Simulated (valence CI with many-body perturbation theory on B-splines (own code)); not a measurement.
# Questions on Ds59+

Level of theory: configuration interaction combined with many-body perturbation theory (CI+MBPT): five valence electrons over a frozen Dirac-Fock core [Kr] 4d10, radial functions for each j: 7 s, 7 p, 7 d, 7 f, 4 g, 2 h, with the one-electron correlation potential Σ1 (screened to all orders), the two-electron term Σ2, the three-electron term Σ3, Breit, model QED; selected single and double excitations, second order for the rest, scaled by the run's own slope (own B-spline code, finite nucleus).

No measured spectrum was set against this ion. As an estimate, large intervals hold to a few tenths of a per cent, small ones and those within an open d or f shell to about a per cent. Among the levels kept, up to 960 cm⁻¹ of a level comes from second order outside the variational space, and about a tenth of that is noise between levels of different J, which matters for small intervals. Only levels of the ground parity were solved; by the run's estimate the other parity begins above the list, which can be wrong where configurations are misplaced. The start configuration was taken from a lighter ion of the sequence.

Levels are named by their leading jj configuration (3d3/2^4 stands for four electrons in 3d with j = 3/2), which in mixed levels can hold well under half, so a name can repeat and another be missing.

Rates and lifetimes use the calculated energies. Strong lines usually hold to 10 to 20 %, long lifetimes can be off by a factor of two.

Task: What is the ground level?

Result: (4f5/2^5) J=5/2, composition 34 % 4f⁵ ⁴G° + 23 % 4f⁵ ²F° + 13 % 4f⁵ ⁶H°, g = 0.781.

Task: What is the ionisation energy?

Result: 3710.6 eV.

Task: Name the longest-lived excited levels whose lifetime is computed, and their main decay.

Result: (4f5/2^4 4f7/2) J=11/2 at 346780 cm⁻¹ lives 35.1 ms, mostly by M1 to (4f5/2^4 4f7/2) J=9/2. The lifetime of (4f5/2^4 4f7/2) J=15/2 is too uncertain to give, and may be longer. The lifetime of (4f5/2^3 4f7/2^2) J=21/2 is too uncertain to give, and may be longer.

Task: How well does LS coupling describe the low levels?

Result: Among the lowest 20 levels the leading LS term, summed over configurations, holds 30 % on average. For single configurations the figures are 30 % in LS and 96 % in jj coupling. Terms mix most in the J = 9/2 level at 400520 cm⁻¹, where the leading one holds 19 %.

Run time: the run behind this took 5.5 min (wall time) on one thread of Intel Xeon at 2.3 GHz. The host was shared, so the time is rough.
